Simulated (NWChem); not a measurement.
```
                SMILES   formula       geometry optimised at
-  -------------------  --------  --------------------------
A        [NH2][Be][SH]    BeNH3S  B3LYP/6-31G* (spherical d)
B  [OH][SnH]([Cl])[Cl]  SnH2OCl2               PBE0/def2-SVP
C          C=C/C=C/C#N     C5H5N  B3LYP/6-31G* (spherical d)
D  C=[CH][Ga]([F])[OH]  C2H4FGaO               PBE0/def2-SVP
```

Rank by dipole moment, lowest first, as NWChem gives it at B3LYP/def2-SVP; def2 core potentials past Kr. Flexible species stand in one conformer each, which need not be the lowest.

B (0.86 D), D (1.58 D), A (2.25 D), C (4.50 D)
